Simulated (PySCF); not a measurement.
**Ionisation energy of Es(57+) by level of theory**

Es(57+) [Kr] 4d6 (5D) → Es(58+) [Kr] 4d5 (6S), as a difference of total energies. Calculation: PySCF 2.14, in an uncontracted even-tempered set (18 s from 8.6 bohr⁻², ratio 2.5; 14 p from 11 bohr⁻², ratio 2.5; 8 d from 11 bohr⁻², ratio 2.5; 4 f from 49 bohr⁻², ratio 2.7; 3 g from 74 bohr⁻², ratio 2.7); scalar relativity by spin-free X2C-1e. The calculations carry no spin-orbit coupling.

```
method  ionisation energy (eV)
   UHF                  3639.2
PBEsol                  3642.9
  BLYP                  3643.0
```

Spin-orbit coupling is strong in these open shells (close to jj coupling). The scalar numbers leave it out and a first-order estimate fails, so it can dominate the gap to the real levels.

Breit and QED terms and the two-electron picture change are absent.

For comparison: 3616 ± 6 eV (theoretical estimate listed by NIST; NIST Atomic Spectra Database, ionization energies).
